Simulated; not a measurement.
Relaxing a trial structure of C4H9AlO

The starting geometry of this gas-phase triplet was optimised with GFN2-xTB as a singlet; its bonds are those of `C=C[CH2][Al]([CH3])[OH]`.

```yaml
atoms:
  - { symbol: C, position_ang: [1.9131, 1.1320, 1.2990] }
  - { symbol: C, position_ang: [1.4281, 0.6448, 0.1661] }
  - { symbol: C, position_ang: [0.3480, -0.3643, 0.0651] }
  - { symbol: C, position_ang: [-1.7942, 2.4395, -0.1575] }
  - { symbol: Al, position_ang: [-1.4706, 0.4737, -0.2612] }
  - { symbol: O, position_ang: [-2.6908, -0.5752, -0.6045] }
  - { symbol: H, position_ang: [1.5454, 0.8027, 2.2576] }
  - { symbol: H, position_ang: [2.6902, 1.8770, 1.3156] }
  - { symbol: H, position_ang: [1.8196, 1.0089, -0.7771] }
  - { symbol: H, position_ang: [0.2896, -0.9530, 0.9889] }
  - { symbol: H, position_ang: [0.5553, -1.0683, -0.7501] }
  - { symbol: H, position_ang: [-0.8960, 2.9841, 0.1350] }
  - { symbol: H, position_ang: [-2.5753, 2.6827, 0.5669] }
  - { symbol: H, position_ang: [-2.1257, 2.8478, -1.1151] }
  - { symbol: H, position_ang: [-3.3927, -1.1776, -0.8045] }
```

Where would you expect an optimisation with B3LYP-D3(BJ)/def2-SVP to take it?

A new bond forms, giving a structure given below by its coordinates. Distances that change by over a tenth: C1–C2 (1.33 → 1.47 Å). Contacts that close: C2–Al5 (2.94 → 2.18 Å).

The energy falls by 1.87 eV over 58 steps:

```tsv
step	E − E(last) (eV)
1	1.865
7	0.608
14	0.283
20	0.274
26	0.182
33	0.179
39	0.164
45	0.027
52	0.000
58	0.000
```

Final geometry (Å):

```xyz
15

C     1.7525    1.4212    0.4215
C     0.9556    0.3209   -0.1363
C     0.1605   -0.5797    0.7028
C    -1.8551    2.2636    0.6142
Al   -1.1946    0.6445   -0.2409
O    -2.0137    0.0705   -1.6337
H     1.3354    2.4110    0.6322
H     2.7995    1.2511    0.7040
H     1.2793   -0.0913   -1.1056
H     0.1838   -0.4198    1.7877
H     0.0667   -1.6271    0.3880
H    -1.2960    2.5183    1.5294
H    -2.9183    2.1593    0.8893
H    -1.7852    3.1250   -0.0722
H    -1.8263   -0.7126   -2.1560
```

The end wasn't checked by frequencies. Open shells are spin-unrestricted. The triplet needn't be the ground state. Run with an electronic-structure code, 7.7 min on 2 threads of Arm Neoverse V1 (shared host).
